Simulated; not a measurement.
Results at the PBE0-D4/def2-TZVP geometry: LUMO energy (B3LYP/def2-TZVPP) -2.30 eV; HOMO–LUMO gap (PBE/def2-TZVPP) 3.01 eV; HOMO–LUMO gap (B3LYP/def2-TZVPP) 4.67 eV.

Each molecule was computed in one conformer, which needn't be the lowest.

**Question.** Which molecule gave them?
A. `C[NH][In]([Cl])[Cl]`
B. `C[N](C)[In]([OH])[Cl]`
C. `[OH][In]([OH])[Br]`
D. `C[NH][InH][CH3]`

**Answer.** A. The others give `C[N](C)[In]([OH])[Cl]`: -1.99, 2.63, 4.28; `[OH][In]([OH])[Br]`: -2.60, 4.06, 5.72; `C[NH][InH][CH3]`: -1.03, 3.48, 4.91.

B3LYP here is the variant with VWN-RPA as its local correlation; programs differ in this.

Wall-clock times of runs on species here: PBE0-D4/def2-TZVP vibrational analysis (2 runs), 2.4 to 3.2 min each. They ran on 4 threads of Arm Neoverse V2 or Intel Xeon Platinum 8375C. Shared hosts; development build.
